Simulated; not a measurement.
Neutral berkelium inside a hard spherical wall (all orbitals vanish at R), configuration held at [Rn] 5f9 7s2 and not refilled when levels cross. Method: scalar-relativistic Kohn-Sham, LDA (Slater exchange, Perdew-Wang correlation), spin-unpolarised, spherical densities, finite nucleus; Fermi nuclear charge, rms radius 5.82 fm (estimated from 0.836 A^(1/3) + 0.57 fm); computed with a radial shooting solver on a logarithmic mesh with Libxc functionals. Eigenvalues in eV, with the zero of energy where the potential of the charges vanishes at infinity; a dash marks a level that is unbound or too diffuse for the functional's potential to be trusted. A positive occupied level is held by the wall or, in an anion where self-interaction has pushed it up, behind a barrier. The pressure on the wall is -dE/dV.

R (bohr),E (hartree),kinetic (hartree),e(6s),e(6p),e(7s),e(5f),"e(6d, empty)","e(7p, empty)",pressure (GPa)
free,-32032.6064,38508.786,-54.540,-23.951,-4.129,-3.761,-1.087,-0.958,0
20,-32032.6064,38508.786,-54.540,-23.951,-4.129,-3.761,-1.087,-0.956,< 0.0001
12,-32032.6062,38508.789,-54.520,-23.931,-4.113,-3.741,-1.057,-0.838,0.00368
10,-32032.6046,38508.805,-54.428,-23.841,-4.034,-3.652,-0.949,-0.563,0.0415
6,-32032.5115,38509.339,-52.599,-22.082,-1.778,-1.843,1.154,4.054,6.23
4,-32031.7246,38512.890,-46.888,-16.802,10.043,4.119,8.904,23.330,167
2.5,-32023.0976,38547.858,-20.656,12.489,89.787,33.755,52.251,127.43,6890

Cost: 7 timed runs behind this took 0.19 to 0.27 s of wall time each (median 0.2 s), on one thread (processor not recorded).
